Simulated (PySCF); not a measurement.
**C₈H₆O₂: full NMR table**

- Formula: C8H6O2
- SMILES: c1coc(-c2ccoc2)c1
- Point group of the computed structure: Cs
- Degrees of unsaturation: 6
- Carbon signals: 8
- Proton signals: 6

Numbering as in the mapped SMILES `[cH:1]1[cH:2][o:3][c:4](-[c:5]2[cH:6][cH:7][o:8][cH:9]2)[cH:10]1`. Each H is labelled by its parent atom.

PySCF 2.14 calculation with structure optimised with PBE0-D3(BJ)/def2-SVP, shielding tensors at KT3/pcSseg-1 (GIAO) and B3LYP/pcJ-1 coupling constants (without the spin–dipole term); a single conformation, non-relativistic, no solvent model.

Referencing at the same level of theory: TMS for 1H, 13C; 17O against H2O.

| carbon | δC, type | δH (multiplicity, J in Hz) | HMBC from (abs. J ≥ 3 Hz) | span of the C tensor (ppm) |
| --- | --- | --- | --- | --- |
| C1 | 106.2, CH | 6.36 (m) | H(C2), H(C10) | 156 |
| C2 | 132.4, CH | 7.21 (d, 2.3) | H(C10), H(C1) | 123 |
| C4 | 140.8, C | – | H(C2), H(C10), H(C1) | 116 |
| C5 | 113.0, C | – | H(C9), H(C7), H(C6) | 137 |
| C6 | 102.0, CH | 6.49 (d, 2.4) | H(C9), H(C7) | 148 |
| C7 | 134.7, CH | 7.20 (dd, 2.4, 1.5) | H(C9), H(C6) | 123 |
| C9 | 129.8, CH | 7.67 (d, 1.5) | H(C7), H(C6) | 111 |
| C10 | 100.1, CH | 6.37 (m) | H(C2), H(C1) | 141 |

Other nuclei:
| atoms | nucleus | environment | δ (ppm) | σ (ppm) |
| --- | --- | --- | --- | --- |
| O8 | 17O | aromatic ring oxygen | 285.4 | 43.6 |
| O3 | 17O | aromatic ring oxygen | 279.7 | 49.3 |

Selected couplings (Hz, signed; the shortest-range and largest first, 30 at most; isotopes 13C, 1H): 1J(C9,H(C9)) 216.8, 1J(C7,H(C7)) 212.7, 1J(C2,H(C2)) 212.4, 1J(C1,H(C1)) 184.3, 1J(C6,H(C6)) 184.1, 1J(C10,H(C10)) 182.9, 3J(H(C1),H(C10)) 3.8, 3J(H(C6),H(C7)) 2.4, 3J(H(C1),H(C2)) 2.3, 4J(H(C7),H(C9)) 1.5.

- Carbon types of the structure: 2 × C, 6 × CH, which accounts for all hydrogens.
- δC 140.8: substituted aromatic carbon next to the ring oxygen.
- δC 134.7, 132.4, 129.8: aromatic CH next to the ring oxygen.
- δC 113.0: substituted aromatic carbon.
- δC 106.2, 102.0, 100.1: aromatic CH.
- δH 7.67, 7.21, 7.20: hydrogen on an aromatic CH next to the ring oxygen; aromatic region.

Multiplet labels drop couplings under 1 Hz and merge nearly equal ones. Unscaled 3J(H,H) at this level run about 10 % above measured values. Shifts are as computed, not scaled to solution data. Of 1211 compounds with measured shifts, 218 miss one by over three times the rms of a fit or turn the order of signals round; such compounds aren't used in these exercises. Unscaled 17O shifts of doubly bonded oxygen tend to come out too high, by tens of ppm or more. Experimental scales use liquid or dissolved standards, which lie at an offset from isolated H2O (liquid H2O: subtract about 36 ppm).

Wall-clock times with 16 atoms in the input: KT3/pcSseg-1 NMR shielding, 58 s; B3LYP/pcJ-1 indirect spin-spin coupling, 89 s. They ran on one thread (processor not recorded). Each time covers all that its run computed.
